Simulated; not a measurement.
Q: Numerical settings for the bohrium ion Bh+, [Rn] 5f14 6d4 7s2. Calculated with a radial shooting solver on a logarithmic mesh with Libxc functionals: scalar-relativistic Kohn-Sham, BLYP, spin-polarised, spherical densities, finite nucleus; open shells are filled with parallel spins first (spin-orbit coupling, left out, can overturn this in heavy ions); Fermi nuclear charge, rms radius 5.97 fm (estimated from 0.836 A^(1/3) + 0.57 fm). The defaults (mesh step 0.008 in ln r, mesh end at 40 bohr or more with all orbitals vanishing there, Anderson mixing 0.5 over 9 steps, residual threshold near 1e-9 with the energy settled to 1e-9 hartree or 1e-11 of itself, here a cap of 93 iterations) give E = -41481.103 hartree and 6d at -13.616 eV in 14 iterations. Run on one thread of a shared host, so times are rough (Intel(R) Xeon(R) 6975P-C): 0.28 s of CPU time, 0.28 s wall, 14 iterations on 2398 mesh points. One setting is changed at a time: mesh step in ln r 0.05; mesh step in ln r 0.012; mesh step in ln r 0.005; mesh end (bohr) 400; mesh end (bohr) 3; residual threshold 1e-16; residual threshold 0.1; mixing 0.05; linear mixing, mixing 0.05; linear mixing, mixing 0.8; mixing history 2; iteration cap 3. Which runs fail to converge, and which converge to a wrong energy?

A: Not converged within the cap: residual threshold 1e-16; linear mixing, mixing 0.05; linear mixing, mixing 0.8; iteration cap 3. Settled on a wrong energy, with an occupied level pushed above zero by the early mesh end: mesh end (bohr) 3 (+2.35 hartree). Apart from these: no run marked as converged misses the energy by more than 1 mhartree.
